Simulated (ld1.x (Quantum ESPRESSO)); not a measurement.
**Th: one change to a TM semilocal potential, before and after**

ld1.x (Quantum ESPRESSO) 7.5 input, shortened:

```
&input
   title='Th', zed=90., rel=1, dft='PBE', iswitch=3,
   config='[Rn] 5f0 6d2 7s2 7p0'
 /
 &inputp
   pseudotype=1, tm=.true., lloc=0,
   nlcc=.true., rcore=0.70
 /
4
7P  2  1   0.00   0.00  3.15  3.15  0.0
6D  3  2   2.00   0.00  3.00  3.00  0.0
5F  4  3   0.00   0.00  1.35  1.35  0.0
7S  1  0   2.00   0.00  3.45  3.45  0.0
 &test
   configts(1)='5f0 6d2 7s2 7p0'
 /
```

All-electron outer shells of the reference configuration (PBE, scalar-relativistic, ld1.x):

```tsv
shell	level (eV)	outermost node (bohr)	outermost maximum (bohr)
6s	-45.89	0.81	1.42
6p	-23.33	0.93	1.67
7s	-4.41	1.82	3.53
5f	-3.80	0.46	1.15
6d	-3.08	1.13	2.43
7p	-1.25	2.27	4.89
```

Change: wave 7s (bound): rc 3.45 bohr becomes 7s (bound): rc 2.82 bohr.

Cutoffs: the cutoffs (Ry, on a coarse ladder) from which the occupation-weighted sum of valence levels, in a spherical-Bessel basis at the reference potential, stays within 10 and 1 mRy of its value at 400 Ry; they do not see the model core or the augmentation charge, which bear on the density cutoff. Errors are all-electron minus pseudo energies relative to the spin-unpolarised reference configuration.

Question: How do hardness, ghosts and transferability respond?

Answer: The potential gets harder (8 Ry and 10 Ry → 10 Ry and 25 Ry); of the 6 tests that both files solve, the error grows in 1 and shrinks in 4 by more than 15 % and 0.3 meV (median size 48.8 → 23.0 meV); neither file shows a bound ghost at the reference potential, the only one tested. A smaller radius makes the pseudo-wave follow the all-electron one further in, where it bends more sharply, so more plane waves are needed. A semilocal file is local in each channel, so a ghost entry of none says nothing of the separable form that plane-wave codes build from it.

| quantity | base | changed |
| --- | --- | --- |
| cutoff, loose | 8 Ry | 10 Ry |
| cutoff, tight | 10 Ry | 25 Ry |
| loose cutoff by channel (10 mRy a level) | d 8 Ry, s 6 Ry | d 8 Ry, s 8 Ry |
| bound ghosts | none | none |
| tests counted (converged, no solver errors) | 6 of 7 | 6 of 7 |
| error for 5f0 6d2 7s1 7p0, meV [ΔE 6.89 eV] | -9.3 | -5.0 |
| error for 5f0 6d2 7s0 7p0, meV [ΔE 19.07 eV] | -59 | -59 |
| error for 5f0 6d1 7s0 7p0, meV [ΔE 37.89 eV] | -248 | -300 |
| error for 5f0 6d2 7s1.5 7p0, meV [ΔE 2.81 eV] | -2.3 | -1.2 |
| error for 5f0 6d1 7s2 7p0, meV [ΔE 6.20 eV] | -39 | -3.6 |
| error for 5f0 6d3 7s0 7p0, meV [ΔE 7.80 eV] | -69 | -41 |

Base: The cutoffs count occupied waves only; the empty 5f level needs 90 Ry at the loose tolerance. Tests not counted: 5f0 6d2 7s0 7p1 (solver errors, printed error -49.0 eV). These tests converged, but a pseudo level misses the all-electron one widely, so the file describes the atom poorly there or has found another state: 5f0 6d1 7s0 7p0: empty 7p by 4.9 eV. Changed file: The cutoffs count occupied waves only; the empty 5f level needs 90 Ry at the loose tolerance. Tests not counted: 5f0 6d2 7s0 7p1 (solver errors, printed error -38.8 eV). These tests converged, but a pseudo level misses the all-electron one widely, so the file describes the atom poorly there or has found another state: 5f0 6d1 7s0 7p0: empty 7p by 4.9 eV.

Two timed runs behind this needed 2.3 s of wall time each, on one thread (processor not recorded).
